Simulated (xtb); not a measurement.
xtb input:

```bash
xtb mol.xyz --gfnff --opt tight --chrg 0 --uhf 1
```
mol.xyz:
```
4

Hf    -0.00656911    -0.00108817     0.00273600
H      0.91572553    -0.48238207     1.55220429
H     -0.26579710     1.80843184    -0.37351045
H     -0.17695233    -1.24770164    -1.37568614
```

**Question.** Which total energy does the run end on?

**Answer.** -0.35833 Eh (GFN-FF).
